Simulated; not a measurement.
Nudged elastic band run: BrClGeH4

The input (input.yaml):

```yaml
crystal:
  periodic: [false, false, false]
  atoms:
    - { symbol: Ge, position_ang: [0.317477, 0.0, -0.091679] }
    - { symbol: Cl, position_ang: [0.265547, 0.0, 2.093144] }
    - { symbol: H, position_ang: [1.801679, 0.0, -0.478032] }
    - { symbol: H, position_ang: [-0.397022, 1.273409, -0.553286] }
    - { symbol: H, position_ang: [-0.397022, -1.273409, -0.553286] }
    - { symbol: Br, position_ang: [-3.469717, 0.0, 1.530027] }
    - { symbol: H, position_ang: [-2.137242, 0.0, 2.061413] }
basis:
  gaussian: { orbitals: def2-SVP }
hamiltonian:
  xc: pbe0
neb:
  order_check: false
  images: 5
  f_tol: 0.05
  max_iterations: 60
  final_atoms:
    - { symbol: Ge, position_ang: [-0.43933125, 3.8e-07, -0.55065343] }
    - { symbol: Cl, position_ang: [0.07667263, 1.744e-05, 3.49387444] }
    - { symbol: H, position_ang: [0.68583799, -5.91e-06, 0.48867815] }
    - { symbol: H, position_ang: [-0.46086336, 1.26918087, -1.4079697] }
    - { symbol: H, position_ang: [-0.46087425, -1.26917813, -1.40797237] }
    - { symbol: Br, position_ang: [-2.43902419, 7.86e-06, 0.65108761] }
    - { symbol: H, position_ang: [-0.97871757, -2.252e-05, 2.74125631] }
  initial_path:
    images:
      - { positions_ang: [[0.317477, 0.0, -0.091679], [0.265547, 0.0, 2.093144], [1.801679, 0.0, -0.478032], [-0.397022, 1.273409, -0.553286], [-0.397022, -1.273409, -0.553286], [-3.469717, 0.0, 1.530027], [-2.137242, 0.0, 2.061413]] }
      - { positions_ang: [[0.21620563, 0.0, -0.05644431], [0.16089468, 0.0, 2.25652111], [1.69688741, 0.0, -0.47426217], [-0.49923348, 1.27053933, -0.54207598], [-0.49923348, -1.27053933, -0.54207598], [-3.16929579, 0.0, 1.28778127], [-1.92252497, 0.0, 2.07885706]] }
      - { positions_ang: [[0.11493426, 0.0, -0.02120962], [0.05624236, 0.0, 2.41989822], [1.59209581, 0.0, -0.47049235], [-0.60144496, 1.26766967, -0.53086596], [-0.60144496, -1.26766967, -0.53086596], [-2.86887458, 0.0, 1.04553554], [-1.70780794, 0.0, 2.09630112]] }
      - { positions_ang: [[0.0136629, 0.0, 0.01402507], [-0.04840996, 0.0, 2.58327534], [1.48730422, 0.0, -0.46672252], [-0.70365644, 1.2648, -0.51965594], [-0.70365644, -1.2648, -0.51965594], [-2.56845337, 0.0, 0.80328981], [-1.49309091, 0.0, 2.11374518]] }
      - { positions_ang: [[-0.13733515, 1.3e-07, -0.1742011], [-0.00671577, 5.81e-06, 2.88680837], [1.22014881, -1.97e-06, -0.14825563], [-0.62272541, 1.26626029, -0.81576053], [-0.62272904, -1.26625938, -0.81576141], [-2.52531031, 2.62e-06, 0.75255574], [-1.32163313, -7.51e-06, 2.32291556]] }
      - { positions_ang: [[-0.2883332, 2.6e-07, -0.36242727], [0.03497843, 1.163e-05, 3.19034141], [0.9529934, -3.94e-06, 0.17021126], [-0.54179439, 1.26772058, -1.11186511], [-0.54180165, -1.26771875, -1.11186689], [-2.48216725, 5.24e-06, 0.70182167], [-1.15017535, -1.501e-05, 2.53208593]] }
      - { positions_ang: [[-0.43933125, 3.8e-07, -0.55065343], [0.07667263, 1.744e-05, 3.49387444], [0.68583799, -5.91e-06, 0.48867815], [-0.46086336, 1.26918087, -1.4079697], [-0.46087425, -1.26917813, -1.40797237], [-2.43902419, 7.86e-06, 0.65108761], [-0.97871757, -2.252e-05, 2.74125631]] }
```

Run as:

```bash
$ dft run input.yaml --threads 2 --pin off --max-ram 3072MiB --backend cpu --events-out ev --progress --plain --runs-dir out
```

Output, in part (warnings, iteration lines, the closing report on the highest movable image, with atoms numbered from 0):

```
NEB end point (image 0): max|allowed force component| = 2.751e-2 eV/Å (the criterion of neb.relax_end_points is 1.000e-2)
NEB end point (image 6): max|allowed force component| = 3.057e-2 eV/Å (the criterion of neb.relax_end_points is 1.000e-2)
NEB iter   1: max|band force component| = 5.174e0 eV/Å  barrier→ = 1.9475 eV  barrier← = 1.9842 eV  Δτ_max = 0.2000 Å  (179 SCF iters)
NEB iter   2: max|band force component| = 1.710e0 eV/Å  barrier→ = 1.6212 eV  barrier← = 1.6579 eV  Δτ_max = 0.2000 Å  (143 SCF iters)
NEB iter   3: max|band force component| = 7.285e-1 eV/Å  barrier→ = 1.3931 eV  barrier← = 1.4297 eV  Δτ_max = 0.1955 Å  (136 SCF iters)
NEB iter   4: max|band force component| = 7.367e-1 eV/Å  barrier→ = 1.3450 eV  barrier← = 1.3816 eV  Δτ_max = 0.0836 Å  (140 SCF iters)
NEB iter   5: max|band force component| = 3.098e-1 eV/Å  barrier→ = 1.3366 eV  barrier← = 1.3733 eV  CI = image 3  Δτ_max = 0.0457 Å  (134 SCF iters)
NEB iter   6: max|band force component| = 1.611e-1 eV/Å  barrier→ = 1.3218 eV  barrier← = 1.3585 eV  CI = image 3  Δτ_max = 0.0148 Å  (131 SCF iters)
NEB iter   7: max|band force component| = 9.761e-2 eV/Å  barrier→ = 1.3178 eV  barrier← = 1.3544 eV  CI = image 3  Δτ_max = 0.0102 Å  (120 SCF iters)
NEB iter   8: max|band force component| = 5.342e-2 eV/Å  barrier→ = 1.3162 eV  barrier← = 1.3529 eV  CI = image 3  Δτ_max = 0.0067 Å  (124 SCF iters)
NEB iter   9: max|band force component| = 2.273e-2 eV/Å  barrier→ = 1.3156 eV  barrier← = 1.3522 eV  CI = image 3  Δτ_max = 0.0000 Å  (250 SCF iters)
Total energy: -139113.10701235 eV, -5112.3123884532 hartree
Atom 0 at    -0.190477    -0.000001    -0.127535 Å, force     0.017452    -0.000000     0.009174 eV/Å
Atom 1 at     0.073348     0.000002     2.476109 Å, force     0.005973     0.000000    -0.015260 eV/Å
Atom 2 at     1.344434    -0.000002     0.023506 Å, force    -0.003789     0.000000    -0.002084 eV/Å
Atom 3 at    -0.606081     1.315613    -0.789436 Å, force    -0.001350     0.010552    -0.000440 eV/Å
Atom 4 at    -0.606080    -1.315612    -0.789440 Å, force    -0.001350    -0.010552    -0.000440 eV/Å
Atom 5 at    -2.674046    -0.000001     0.996604 Å, force    -0.013083     0.000000    -0.007927 eV/Å
Atom 6 at    -1.357398    -0.000000     2.218493 Å, force    -0.003853    -0.000000     0.016977 eV/Å
Dipole moment:     0.368857     0.000000    -0.295538 e Å
```

The forces met the threshold. A vibrational analysis at the climbing image gives 2 clearly imaginary modes (360i, 100i cm⁻¹): a point of higher order, so a lower path passes nearby. The orbitals stay closed-shell, which can raise the energy where a bond breaks towards radicals; this wasn't checked here.

Final band (atoms are numbered from 1 in the order of the input):

| image | path coordinate (Å) | energy (eV) | Ge1–Cl2 (Å) | Br6–H7 (Å) | Ge1–Br6 (Å) |
| --- | --- | --- | --- | --- | --- |
| 0 | 0.00 | 0.00 | 2.19 | 1.43 | 4.12 |
| 1 | 0.58 | 0.08 | 2.20 | 1.44 | 3.55 |
| 2 | 1.17 | 0.62 | 2.31 | 1.51 | 3.08 |
| 3 | 1.75 | 1.32 | 2.62 | 1.80 | 2.73 |
| 4 | 2.37 | 0.77 | 3.09 | 2.04 | 2.46 |
| 5 | 2.99 | 0.15 | 3.56 | 2.23 | 2.36 |
| 6 | 3.60 | -0.04 | 4.08 | 2.55 | 2.33 |

Time of the run: 3.8 min on 2 threads of Arm Neoverse N1 (shared host), peak memory 0.25 GiB.
